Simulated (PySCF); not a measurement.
Structure problem from calculated spectra and properties.

Elements present: B, C, H and O. Monoisotopic mass: 102.0852 u.

* UV, first state: lowest singlet excitation: 6.92 eV (179 nm, f = 0.003) [TDDFT B3LYP/def2-SVPD]
* XPS: B1s 196.9, C1s 290.1, C1s 290.3 (×3), O1s 539.0 (×2) eV [ΔSCF SCAN, pcX-2 on the ionised atom, pcseg-1 elsewhere, spin-free X2C]
* 13C NMR: chemical shifts (computed TMS as zero) by class: 27.9 (3 C), 17.6 (1 C) ppm [GIAO PBE0/pcSseg-1]
* 1H NMR: chemical shifts (computed TMS as zero) by class: 3.84 (2 H), 0.94 (9 H) ppm [GIAO PBE0/pcSseg-1]
* UV, strongest line: among the 10 lowest singlet transitions: S7 at 8.12 eV (153 nm, f = 0.079) [TDDFT B3LYP/def2-SVPD]
* Rotational structure: rotational constants A, B, C: 3.177, 2.170, 1.797 GHz [PBE0-D3(BJ)/def2-SVP]
* Valence photoelectron: vertical ionisation energy: 10.13 eV [ΔSCF B3LYP/def2-SVPD]
* Dipole: 1.21 D [B3LYP/def2-SVPD]
* NMR, other nuclei: isotropic shieldings of nuclei other than C and H, by class: 68 (1 B), 216 (2 O) ppm [GIAO PBE0/pcSseg-1]
* Polarisability: 72.2 au [B3LYP/def2-SVPD]

Electronic properties: PySCF, gas phase, density fitting. Levels stand in brackets. One conformer (not necessarily the lowest) at the PBE0-D3(BJ)/def2-SVP geometry, without solvent, vibrations or thermal averaging. NMR classes are plain means over equivalent atoms (diastereotopic ones count apart unless rotation or inversion swaps them), as if these changed places fast.

Question: Which formula fits the mass and the elements?

Answer: C4H11BO2 (calculated 102.0852). No other formula that holds each of these elements comes within 0.0003 u with a fitting electron parity and a possible valence count.

Question: What is the compound? Reason from the data.

Answer: Numbering: `[CH3:1][C:2]([CH3:3])([CH3:4])[B:5]([OH:6])[OH:7]`. 4 carbons fall into 2 classes; from least to most shielded: methyl carbon [C1/C3/C4] (27.9 ppm, 3 C), sp3 carbon bound to boron [C2] (17.6 ppm). Hydrogen classes from least to most shielded: 2 H on 2 boron-bound oxygens, O6/O7 (3.84 ppm), 9 H on 3 methyl carbons, C1/C3/C4 (0.94 ppm, a mean of values up to 0.9 ppm apart in this geometry). The other shieldings belong to: 68 ppm, three-coordinate boron [B5]; 216 ppm, boron-bound oxygen [O6/O7]. The core levels belong to: B1s 196.9 eV, three-coordinate boron [B5]; C1s 290.1 eV, sp3 carbon bound to boron [C2]; C1s 290.3 eV, methyl carbon [C1/C3/C4]; O1s 539.0 eV, boron-bound oxygen [O6/O7]. One atom of each topological class was ionised and stands for its class. The first electron is taken from the HOMO, whose largest Löwdin shares are 0.29 on the sp3 carbon bound to boron, 0.18 on the three-coordinate boron, 0.10 on a boron-bound oxygen and 0.09 on a methyl carbon. By its constants the optimised geometry is an asymmetric top. Structure: `CC(C)(C)B(O)O`. Computed isomers that give other values at the same levels: `CCB(OC)OC` (13C chemical shifts (computed TMS as zero) by class: 51.6 (2 C), 9.5 (1 C), 7.3 (1 C) ppm); `CB(O)OC(C)C` (13C chemical shifts (computed TMS as zero) by class: 65.3 (1 C), 25.4 (2 C), -1.1 (1 C) ppm); `COBOC(C)C` (13C chemical shifts (computed TMS as zero) by class: 70.2 (1 C), 55.8 (1 C), 23.9 (2 C) ppm). The assignments are read from this structure; whether some other isomer fits the data as well wasn't checked.

Conformer computed: `[CH3:1][C:2]([CH3:3])([CH3:4])[B:5]([OH:6])[OH:7]`: C1–C2–B5–O6 -124°, H–O6–B5–C2 0°, H–O7–B5–C2 180°.

Timing: 7 timed runs behind this (inputs of 18 atoms) took 29 s to 5.8 min of wall time each (median 47 s), on one thread of various Arm Neoverse processors (where recorded). For example: PBE0/pcSseg-1 NMR shielding (4 runs), 29 to 47 s each; PBE0-D3(BJ)/def2-SVP geometry optimisation, 95 s; TDDFT B3LYP/def2-SVPD, 5.8 min. This isn't a like-for-like benchmark. Some hosts were shared with other jobs.
